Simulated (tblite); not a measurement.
Species: C8H11P.
Z-matrix (Å and degrees, GFN2-xTB geometry), rows numbered from 1:
```
C 
P   1  1.8572
C   2  1.8350  1   97.81
C   3  1.3913  2  120.34  1    94.14
C   4  1.3816  3  120.89  2   179.81
C   5  1.3845  4  119.68  3    -0.06
C   6  1.3825  5  119.76  4    -0.35
C   7  1.3894  6  121.22  5     0.11
C   8  1.4979  3  121.38  2     0.85
H   1  1.0888  2  109.20  3    75.95
H   1  1.0887  2  110.98  3   -44.80
H   1  1.0885  2  108.60  3  -165.66
H   2  1.4013  1   94.81  3    95.45
H   4  1.0822  3  119.53  2    -0.18
H   5  1.0802  4  119.96  3   179.86
H   6  1.0803  5  120.23  4   179.82
H   7  1.0812  6  119.72  5  -179.78
H   9  1.0904  8  110.29  3   102.56
H   9  1.0901  8  110.48  3   -17.33
H   9  1.0884  8  110.69  3  -138.13
```

Level: GFN2-xTB in tblite, geometry and Hessian alike; calculated harmonic values, unscaled, isolated species. The method is semi-empirical: single wavenumbers can be off by several per cent or more. Modes of hydrogen on phosphorus can be 10 to 20 % off. One conformer, not necessarily the lowest.

Harmonic wavenumbers (cm⁻¹): 50.6, 90.5, 98.8, 170.4, 180.1, 247.9, 262.8, 350.8, 411.8, 423.0, 481.8, 534.4, 661.5, 669.3, 718.4, 741.6, 765.5, 805.0, 873.3, 879.2, 895.4, 912.2, 928.2, 984.0, 994.7, 1028.8, 1053.8, 1101.3, 1161.6, 1182.8, 1234.4, 1263.7, 1312.3, 1316.9, 1395.7, 1424.9, 1444.2, 1452.2, 1460.5, 1466.6, 1479.0, 1576.4, 1592.0, 2253.0, 2993.4, 2996.8, 3001.5, 3009.9, 3012.9, 3025.2, 3051.8, 3067.3, 3076.4, 3087.9.

A = 2318, B = 1089, C = 838.2 MHz; mass 138.060 u (most abundant isotopes); point group C1, symmetry number 1.

Zero-point energy?

½Σν̃ = 35327 cm⁻¹ = 422.60 kJ/mol.

Entropy at 400 K, 1 bar (ideal gas, RRHO, classical rotation)?

Translation 176.42, rotation 126.71, vibration 159.35: S = 462.5 J/(mol K).

And Cp and H(400 K) − H(0)?

Cp = 208.46 J/(mol K), of which vibrations give 175.20 (their classical limit is 54 R = 449.0); H(400 K) − H(0) = 47.38 kJ/mol without the zero-point energy, 34.08 from vibrations.

What must be added to the electronic energy to get the Gibbs energy at 400 K and 1 bar?

ZPE + [H(400 K) − H(0)] − T·S = 422.60 + 47.38 − 184.99 = 284.99 kJ/mol.

Blend soft modes into free rotors: weight 1/[1 + (100 cm⁻¹/ν̃)⁴] for the oscillator and the rest for a rotor with moment μB/(μ + B), μ = h/(8π²ν), B = 10⁻⁴⁴ kg m². What vibrational entropy results?

148.63 J/(mol K) in place of 159.35, which changes −T·S at 400 K by +4.29 kJ/mol.

Hindered rotation and anharmonicity are outside this model. Other conformers, if any are populated, would add a mixing term that is left out. The structure is chiral; the term R ln 2 for an equal mix with its mirror image is left out.

The GFN2-xTB harmonic vibrations run behind this (20 atoms in its input) needed 0.84 s of wall time on one thread of Arm Neoverse V1. The host was shared, so the time is rough.
